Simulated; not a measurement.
Species: Po74+. Configuration: [Ne] (the NIST ground configuration). All-electron calculation, scalar-relativistic Kohn-Sham, LB94 model potential, spin-polarised, spherical densities, finite nucleus; Fermi nuclear charge, rms radius 5.5628 fm. Program: a radial shooting solver on a logarithmic mesh with Libxc functionals.

Normalised radial functions P(r) = r R(r), r in bohr:

r              1s       2s      2p
0.0009576  2.3536   0.8953  0.0270
0.001151   2.6796   1.0163  0.0364
0.001395   3.0570   1.1549  0.0497
0.001676   3.4541   1.2987  0.0671
0.002015   3.8840   1.4515  0.0905
0.002442   4.3628   1.6171  0.1235
0.002935   4.8423   1.7766  0.1661
0.003556   5.3510   1.9354  0.2258
0.004274   5.8281   2.0696  0.3022
0.005179   6.2894   2.1752  0.4077
0.006225   6.6651   2.2243  0.5404
0.007543   6.9489   2.1968  0.7197
0.009067   7.0766   2.0682  0.9389
0.01099    7.0173   1.7981  1.2245
0.01321    6.7443   1.3841  1.5575
0.016      6.2180   0.7737  1.9659
0.01923    5.4938   0.0203  2.4057
0.02312    4.5982  -0.8683  2.8703
0.02801    3.5628  -1.8699  3.3399
0.03367    2.5756  -2.7959  3.7185
0.0408     1.6602  -3.5843  3.9656
0.04904    0.9705  -4.0312  3.9921
0.05942    0.4790  -4.0689  3.7508
0.07142    0.2057  -3.6766  3.2619
0.08654    0.0689  -2.9174  2.5492
0.104      0.0189  -2.0393  1.7915
0.126      0.0036  -1.1889  1.0701
0.1515     0.0005  -0.5877  0.5509
0.1836     0.0000  -0.2232  0.2222
0.2207     0.0000  -0.0676  0.0726

1s: eigenvalue -100747 eV, 0 radial nodes, <r> = 0.0155 bohr, 90 % of the charge inside 0.0285 bohr. 2s: eigenvalue -23748 eV, 1 radial node at r = 0.0193 bohr, <r> = 0.0645 bohr, 90 % of the charge inside 0.100 bohr. 2p: eigenvalue -21320 eV, 0 radial nodes, <r> = 0.0586 bohr, 90 % of the charge inside 0.0953 bohr.

Timing: the calculation behind this needed 0.06 s of wall time on one thread (processor not recorded).
